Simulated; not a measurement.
All-electron atom: neutral strontium in [Kr] 5s2. Method: scalar-relativistic Kohn-Sham, PBE, spin-unpolarised, spherical densities, point nucleus; computed with a radial shooting solver on a logarithmic mesh with Libxc functionals.

X-ray form factor f0, the Fourier transform of the density (f0(0) = 38):

sin(theta)/lambda (1/angstrom),f0 (electrons)
0.05,36.859
0.1,34.524
0.15,32.187
0.2,29.985
0.25,27.865
0.3,25.879
0.4,22.515
0.5,19.879
0.6,17.665
0.8,13.855
1,10.806
1.25,8.237
1.5,6.768
2,5.313

The calculation behind this took 0.11 s (wall time) on one thread (processor not recorded).
